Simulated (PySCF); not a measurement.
Screening by computed properties: pick the candidate that meets the target.

All species are isolated and taken at one optimised geometry, non-relativistic unless stated; the electronic structure was computed with PySCF and density fitting.

Dipoles, sizes and rotational constants follow the conformer. The torsions of the flexible species, by atom-mapped SMILES:
- `[CH3:1][O:2][CH:3]1[CH:4]=[CH:5][P:6]([CH3:7])[CH:8]=[CH:9]1`: C1–O2–C3–C4 160°
- `[CH2:1]=[N:2]/[CH:3]=[CH:4]\[CH2:5][SiH2:6][O:7][SiH3:8]`: C1–N2–C3–C4 -177°, C3–C4–C5–Si6 92°, C4–C5–Si6–O7 51°
- `[H]/[N:1]=[C:2]1\[CH:3]=[CH:4][CH2:5][C@H:6]1[CH2:7][CH2:8][SiH3:9]`: C5–C6–C7–C8 -174°, C6–C7–C8–Si9 -173°
- `[CH3:1][SiH2:2][O:3][Si@@H:4]([CH3:5])[CH2:6][C:7]#[N:8]`: C1–Si2–O3–Si4 49°, Si2–O3–Si4–C5 56°, O3–Si4–C6–C7 -174°
- `[CH2:1]=[CH:2][C@H:3]([C+:4]([CH3:5])[CH3:6])[C:7]([F:8])([F:9])[F:10]`: C1–C2–C3–C4 -100°, C2–C3–C4–C5 -88°, C2–C3–C7–F8 165°
- `[CH3:1][C:2]([CH3:3])([CH3:4])[c:5]1[o:6][cH:7][cH:8][p:9]1`: C1–C2–C5–O6 0°
- `[O:1]=[CH:2][Si@@:3]1([CH2:4][SiH3:5])[CH2:6][CH2:7][NH:8]1`: O1–C2–Si3–C4 4°, C2–Si3–C4–Si5 -58°
- `[F:1][CH:2]([F:3])[C:4]1([C@H:5]2[CH2:6][NH:7]2)[CH2:8][CH2:9]1`: F1–C2–C4–C5 58°, C2–C4–C5–C6 89°

Problem. Wanted: HOMO energy between -8 eV and -7 eV (PBE0/pcSseg-1) and dipole moment above 1 D (PBE0/pcSseg-1), at GFN2-xTB geometries. Which candidate meets both?
A. `C1=C/C(=N\[H])[C@H](CC[SiH3])C1`
B. `COC1C=CP(C)C=C1`
C. `C[SiH2]O[Si@@H](C)CC#N`
D. `C=N/C=C\C[SiH2]O[SiH3]`

Solution. A. Computed values:
```csv
species,HOMO energy,dipole moment
C[SiH2]O[Si@@H](C)CC#N,-8.38 eV,4.68 D
C1=C/C(=N\[H])[C@H](CC[SiH3])C1,-7.13 eV,3.00 D
C=N/C=C\C[SiH2]O[SiH3],-6.66 eV,1.34 D
COC1C=CP(C)C=C1,-6.42 eV,0.83 D
```

Problem. Wanted: HOMO–LUMO gap between 5.7 eV and 6 eV (PBE0/pcSseg-1) and smallest rotational constant above 0.75 GHz (GFN2-xTB), at GFN2-xTB geometries. Which candidate meets both?
A. `FC(F)C1([C@H]2CN2)CC1`
B. `O=C[Si@@]1(C[SiH3])CCN1`
C. `C1(OC)C=CP(C)C=C1`
D. `C=C[C@H]([C+](C)C)C(F)(F)F`
E. `C=N/C=C\C[SiH2]O[SiH3]`
F. `CC(C)(C)c1occp1`

Solution. F. Computed values:
```csv
species,HOMO–LUMO gap,smallest rotational constant
C=C[C@H]([C+](C)C)C(F)(F)F,4.75 eV,0.880 GHz
O=C[Si@@]1(C[SiH3])CCN1,4.87 eV,0.781 GHz
C=N/C=C\C[SiH2]O[SiH3],5.51 eV,0.589 GHz
CC(C)(C)c1occp1,5.82 eV,0.930 GHz
C1(OC)C=CP(C)C=C1,6.25 eV,0.711 GHz
FC(F)C1([C@H]2CN2)CC1,8.61 eV,1.149 GHz
```

Cost: 8 timed runs behind this (PBE0/pcSseg-1 NMR shielding; inputs of 18 to 22 atoms) took 40 s to 4 min of wall time each (median 95 s), on one thread of various Arm Neoverse and Intel Xeon processors (where recorded). Some hosts were shared with other jobs, which can slow a run.
